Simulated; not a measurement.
Geometry optimisation, RKS PBE0-D4/def2-SVP.

input.yaml

```yaml
crystal:
  periodic: [false, false, false]
  atoms:
    - { symbol: O, position_ang: [-0.0436, -1.8675, 1.8782] }
    - { symbol: Si, position_ang: [0.5164, -0.4298, 1.2406] }
    - { symbol: "N", position_ang: [1.0142, -0.928, -0.3256] }
    - { symbol: C, position_ang: [0.8595, 0.3122, -1.1192] }
    - { symbol: Si, position_ang: [-0.7899, 0.7941, -0.1193] }
    - { symbol: O, position_ang: [-1.0138, 2.4207, 0.2067] }
    - { symbol: O, position_ang: [-2.1798, 0.1123, -0.6089] }
    - { symbol: H, position_ang: [-0.1524, -2.5195, 1.2105] }
    - { symbol: H, position_ang: [1.7027, 0.1307, 1.9949] }
    - { symbol: H, position_ang: [2.0337, -1.1915, -0.2526] }
    - { symbol: H, position_ang: [0.5526, 0.1059, -2.1483] }
    - { symbol: H, position_ang: [1.5935, 1.0713, -1.0457] }
    - { symbol: H, position_ang: [-0.18504, 2.89135, 0.57639] }
    - { symbol: H, position_ang: [-2.1517, -0.8036, -0.8824] }
basis:
  gaussian: { orbitals: def2-SVP }
hamiltonian:
  xc: pbe0
  dispersion: d4
relax:
  f_tol: 0.015
  max_steps: 40
```

Launched with:

```bash
$ dft run input.yaml --threads 2 --pin off --max-ram 3072MiB --backend cpu --events-out ev --progress --plain --runs-dir out
```

Problem. Where does it end, and by what steps?

Solution. The run ended unconverged. The force dipped under the threshold on the way, but the program's further checks kept it going. After 39 steps the energy has fallen by 1.193 eV; H14 moved furthest, 1.51 Å.

| step | energy less start (eV) | largest force component (eV/Å) | accepted |
| --- | --- | --- | --- |
| 0 | 0.0000 | 3.310 | yes |
| 2 | -0.9120 | 0.688 | yes |
| 4 | -1.0528 | 0.381 | yes |
| 6 | -1.0914 | 0.220 | yes |
| 8 | -1.1096 | 0.060 | yes |
| 10 | -1.1121 | 0.051 | yes |
| 12 | -1.1160 | 0.074 | yes |
| 14 | -1.1276 | 0.261 | yes |
| 16 | -1.1544 | 0.235 | yes |
| 18 | -1.1658 | 0.160 | yes |
| 20 | -1.1708 | 0.679 | no |
| 22 | -1.1826 | 0.190 | yes |
| 24 | -1.1022 | 0.746 | no |
| 26 | -1.1876 | 0.067 | no |
| 28 | -1.1886 | 0.031 | yes |
| 30 | -1.1891 | 0.081 | yes |
| 32 | -1.1895 | 0.059 | yes |
| 34 | -1.1898 | 0.133 | yes |
| 36 | -1.1912 | 0.055 | yes |
| 38 | -1.1933 | 0.085 | yes |
| 39 | -1.1840 | 0.874 | no |

```xyz
14
Properties=species:S:1:pos:R:3
O 0.217 -2.103 1.894
Si 0.670 -0.588 1.353
N 1.589 -0.487 -0.124
C 0.840 0.154 -1.207
Si -0.683 0.610 -0.139
O -1.039 2.233 0.008
O -2.095 -0.076 -0.679
H -0.359 -2.590 1.296
H 1.372 -0.050 2.555
H 2.513 -0.851 -0.334
H 0.593 -0.524 -2.046
H 1.354 1.037 -1.634
H -0.386 2.793 0.436
H -2.830 0.540 -0.773
```

Run time: 2.6 min on 2 threads of Arm Neoverse V2 (shared host), peak memory 0.42 GiB.
